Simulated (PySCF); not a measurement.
**Spinor energies of Pu(73+) (plutonium, charge +73)**

Start: [Ar] 3d3; 3d3/2 filled at m_j = -1/2, +1/2, +3/2. Calculated with PySCF 2.14 in an uncontracted even-tempered set (15 s from 28 bohr⁻², ratio 2.8; 13 p from 36 bohr⁻², ratio 2.8; 8 d from 36 bohr⁻², ratio 2.8; 3 f from 110 bohr⁻², ratio 3): generalised Hartree-Fock with the X2C-1e Hamiltonian and a Gaussian nucleus; one run each with spin-orbit coupling (SO) switched off, then screened by Boettger's factors.

```json
{"spinor shell": "1s1/2", "electrons": "2", "ε, spin-free (eV)": "-128565.1", "ε, screened SO (eV)": "-128465.8", "weight of nominal j (screened SO)": "1.000", "rms radius, screened SO (bohr)": "0.0148"}
{"spinor shell": "2s1/2", "electrons": "2", "ε, spin-free (eV)": "-29102.2", "ε, screened SO (eV)": "-29065.5", "weight of nominal j (screened SO)": "1.000", "rms radius, screened SO (bohr)": "0.0595"}
{"spinor shell": "2p1/2", "electrons": "2", "ε, spin-free (eV)": "-25089.3", "ε, screened SO (eV)": "-28287.4", "weight of nominal j (screened SO)": "1.000", "rms radius, screened SO (bohr)": "0.0497"}
{"spinor shell": "2p3/2", "electrons": "4", "ε, spin-free (eV)": "-25089.3", "ε, screened SO (eV)": "-23952.8", "weight of nominal j (screened SO)": "1.000", "rms radius, screened SO (bohr)": "0.0592"}
{"spinor shell": "3s1/2", "electrons": "2", "ε, spin-free (eV)": "-11171.4", "ε, screened SO (eV)": "-11159.7", "weight of nominal j (screened SO)": "1.000", "rms radius, screened SO (bohr)": "0.148"}
{"spinor shell": "3p1/2", "electrons": "2", "ε, spin-free (eV)": "-10012.2", "ε, screened SO (eV)": "-10857.6", "weight of nominal j (screened SO)": "1.000", "rms radius, screened SO (bohr)": "0.139"}
{"spinor shell": "3d3/2", "electrons": "3", "ε, spin-free (eV)": "-9210.2", "ε, screened SO (eV)": "-9330.3", "weight of nominal j (screened SO)": "1.000", "rms radius, screened SO (bohr)": "0.132"}
```

Task: Where does 3p3/2 lie, and what is the 3p spin-orbit splitting (screened SO)?

Result: At -9701.2 eV, 1156.4 eV above 3p1/2.

```csv
quantity,spin-free,screened SO
E (hartree),-23407.52339,-23515.97420
M_J,3/2,3/2
⟨J²⟩,6.750,3.752
⟨L²⟩,12.000,7.529
⟨S²⟩,3.750,2.154
```

Each row is a mean over spinors that exchange with the open shell spreads.

Breit and QED terms are absent; they matter most for the inner s and p1/2 levels.

Densities and radii are taken from the X2C orbitals without a picture-change correction, which distorts them close to the nucleus.

Without spin-orbit coupling the j labels of p, d and f shells carry no meaning; the spin-free column gives the mean over the occupied spinors of each nl shell, and its ⟨J²⟩ belongs to a mixture of degenerate components.

Time and hardware: of two timed runs behind this, the shorter took 5.5 s of wall time and the longer 13 s, on one thread of Arm Neoverse V1. The hosts were shared with other jobs, which can slow a run. Work shared with other runs, such as the integrals, isn't counted.
